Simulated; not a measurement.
Reactions of CH₈GeO₂Si, SMILES `O[SiH](O)[CH2][GeH3]`.

Calculated with an electronic-structure code (gas phase, PBE0-D4/def2-TZVP geometries, no zero-point term in ΔE). CCSD(T)/CBS is the MP2 limit (def2-TZVPP, def2-QZVPP) plus CCSD(T) − MP2 in def2-TZVPP, frozen cores. This one scheme is used for every species. Double bonds are as drawn, so ΔE can hold a change between cis and trans. No spin–orbit coupling; open shells (•) take unrestricted orbitals. For Ge outer-core shells are correlated without core-valence functions, which leaves a few kJ/mol of doubt a bond. Scalar relativity is left out up to krypton. Each species was taken in one conformer, which may not be the lowest.

Problem. Order these by ΔE at CCSD(T)/CBS, lowest first. (Best estimate.)
A. `O[SiH](O)[CH2][GeH3]` + `N=CS` → `N=[C](S)[GeH3]` + `C[SiH](O)O`
B. `O[SiH](O)[CH2][GeH3]` + NH₃ → `N[SiH](O)O` + `[CH3][GeH3]`
C. `O[SiH](O)[CH2][GeH3]` + `N/C=C/[SiH2]Cl` → `O[SiH](O)/C=C\[SiH2]Cl` + `N[CH2][GeH3]`
D. `O[SiH](O)[CH2][GeH3]` → `[CH2][SiH](O)O`• + `[GeH3]`•
E. `O[SiH](O)[CH2][GeH3]` → `[GeH2]` + `C[SiH](O)O`

Solution. B (-56.2 kJ/mol), A (+9.0 kJ/mol), C (+76.2 kJ/mol), E (+163.8 kJ/mol), D (+357.1 kJ/mol).

Largest T1 diagnostic: 0.014, for `N=CS`.

Wall times of runs on species here: PBE0-D4/def2-TZVP vibrational analysis (7 runs), 3 s to 2 min each. They ran on 2 threads of AMD EPYC 7R13 or Intel Xeon Platinum 8488C (where recorded). Some shared hosts; development build.
